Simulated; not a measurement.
Program: an electronic-structure code. Geometries: PBE0-D4/def2-TZVP. ΔE: electronic, gas phase. CCSD(T)/CBS adds triple-zeta CCSD(T) − MP2 to the extrapolated MP2 energy (def2 sets, frozen cores). This one scheme is used for every species. Each species was taken in one conformer, which may not be the lowest.

Reaction (formal exchange of groups at the Si–C bond): `C=CC[SiH](F)F` + `[CH3][AlH2]` → `F[SiH](F)[AlH2]` + `C=CCC`

```csv
species,CCSD(T)/CBS(def2) energy (Eh)
`C=CC[SiH](F)F`,-606.56052
`[CH3][AlH2]`,-283.05813
`F[SiH](F)[AlH2]`,-732.58614
`C=CCC`,-157.00673
```

Work out ΔE.

ΔE = (-732.58614) + (-157.00673) − (-606.56052) − (-283.05813) = 0.02578 Eh = +16.2 kcal/mol.

Largest T1 diagnostic among the species: 0.012.

In def2-TZVPP, CCSD(T) changes the Hartree–Fock value by +1.5 kcal/mol (the triples alone add +0.3 kcal/mol) and MP2 changes it by +3.8 kcal/mol. From BLYP to BHLYP (50 % exact exchange), in def2-TZVPP and without D4, ΔE moves by +1.4 kcal/mol. At CCSD(T), def2-SVP lies −2.4 kcal/mol from the extrapolated value and def2-TZVPP −0.1 kcal/mol.

Wall-clock times of runs on species here: PBE0-D4/def2-TZVP vibrational analysis (4 runs), 36 s to 5.9 min each. They ran on 2 to 4 threads of Arm Neoverse N1 or Intel Xeon at 2.5 GHz (where recorded). Some shared hosts; development build.
